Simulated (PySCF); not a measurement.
Ga(H)(F)2(AsH3) (AsF₂GaH₄), SMILES [AsH3].[F][GaH][F] (of its parts, which are bonded in the computed structure), neutral, multiplicity 1.

The structure is a stationary point at B3LYP-D3(BJ)/def2-SVP. The structure was generated by enumeration; whether it is a known compound was not checked.

The numbers are results of B3LYP-D3(BJ)/def2-SVP in PySCF, not measurements.

Frequencies are harmonic and unscaled.

| mode | ν (cm⁻¹) | IR (km/mol) | moving atoms (share of kinetic energy) |
|---|---|---|---|
| 1 | 36 | 0.2 | F 73 %, H 15 % |
| 2 | 78 | 0.2 | H 92 % |
| 3 | 92 | 9.5 | F 60 %, As 26 %, H 12 % |
| 4 | 142 | 39.5 | Ga 56 %, As 31 %, H 8 % |
| 5 | 199 | 18.8 | F 78 %, Ga 17 % |
| 6 | 294 | 0.1 | H 86 % |
| 7 | 297 | 12.0 | H 79 %, F 8 % |
| 8 | 526 | 208.4 | H 93 % |
| 9 | 595 | 86.1 | H 94 % |
| 10 | 664 | 33.9 | F 85 %, Ga 14 % |
| 11 | 694 | 52.7 | F 74 %, Ga 24 % |
| 12 | 913 | 65.9 | H 96 % |
| 13 | 1011 | 10.4 | H 99 % |
| 14 | 1012 | 7.8 | H 99 % |
| 15 | 2027 | 105.7 | H 99 % |
| 16 | 2251 | 57.4 | H 99 % |
| 17 | 2270 | 43.5 | H 99 % |
| 18 | 2286 | 29.4 | H 99 % |
